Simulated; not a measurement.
Program: an electronic-structure code.

The input (input.yaml):

```yaml
crystal:
  periodic: [false, false, false]
  atoms:
    - { symbol: Sn, position_ang: [-0.114457, -0.072557, -0.027762] }
    - { symbol: C, position_ang: [0.118402, -0.040285, 2.190768] }
    - { symbol: H, position_ang: [-0.364673, 0.752845, 2.839358] }
    - { symbol: H, position_ang: [0.006774, -1.047441, 2.698654] }
    - { symbol: H, position_ang: [1.221798, 0.213246, 2.227901] }
    - { symbol: O, position_ang: [1.876206, 0.181949, -0.686255] }
    - { symbol: H, position_ang: [2.528881, -0.207853, 0.042063] }
    - { symbol: H, position_ang: [-0.653941, 1.259577, -0.783208] }
    - { symbol: H, position_ang: [-1.127609, -1.407089, -0.350214] }
magnetization:
  spin_polarized: true
  initial_magnetization: 1
basis:
  gaussian: { orbitals: def2-SVP }
hamiltonian:
  xc: pbe
  dispersion: d4
md:
  timestep: 0.5
  n_steps: 25
  ensemble: nvt_langevin
  temperature: 500.0
  initial_velocities: maxwell_boltzmann
  seed: 722431
  friction: 0.05
```

Command:

```bash
$ dft run input.yaml --threads 1 --pin off --max-ram 2048MiB --backend cpu --events-out ev --progress --plain --runs-dir out
```

**Question.** Does this input run?

**Answer.** The input was rejected before any iteration.

```
Error: a molecule whose nuclei and cores have a total charge of 42 cannot have a net charge of 0 together with 1 unpaired electrons
```

The PBE-D4/def2-SVP dynamics run behind this (9 atoms in its input) lasted 0.03 s of wall time on one thread of Arm Neoverse V2. The host was shared, so the time is rough. The program was a development build.
